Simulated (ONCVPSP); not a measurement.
**PBE ONCV dataset for Cr (Z = 24), fully relativistic all-electron reference.**

- Element: chromium (Cr)
- Generator: ONCVPSP 4.0.1
- Type: optimised norm-conserving Vanderbilt (ONCV)
- Functional: PBE
- Relativity: fully relativistic
- Frozen core: [Ne]
- Valence charge: 14
- Reference configuration: 3s2 3p6 3d5.5 4s0.5
- Partial waves: 3s+4s: rc 1.35 bohr, ncon 4, nbas 8, qcut 7.7 1/bohr, 2 projectors; 3p: rc 1.35 bohr, ncon 4, nbas 7, qcut 10.6 1/bohr, 3 projectors, debl 2.2 Ha; 3d: rc 1.70 bohr, ncon 4, nbas 9, qcut 8.1 1/bohr, 2 projectors, debl 0.6 Ha
- Local potential: polynomial inside 0.95 bohr (lpopt 5, dvloc0 6 Ha)
- Core correction: Teter function, fcfact 2.75, rcfact 1.4

Open shells are filled in proportion to 2j + 1.

All-electron outer shells of the reference configuration (PBE, scalar-relativistic, ld1.x):

```csv
shell,level (eV),outermost node (bohr),outermost maximum (bohr)
2p,-559.29,–,0.20
3s,-72.67,0.36,0.78
3p,-44.17,0.33,0.80
4s,-3.71,1.12,2.81
3d,-1.94,–,0.85
```

Estimate the cutoffs (Ha) at which the residual kinetic energy of the hardest occupied pseudo-wave falls to 1 and 0.1 mHa per electron.

28 Ha and 35 Ha.

Does the potential have ghost states?

No bound ghost flagged; no localised positive-energy state flagged.

Its largest configuration-test error is +5.7 meV (3s2 3p6 3d5 4s1). 2 of 4 tests not solved or not reliable.

The ONCVPSP run behind this took 5.3 s of wall time on one thread (processor not recorded). Command: `oncvpspr.x < Cr.dat > Cr.out`.
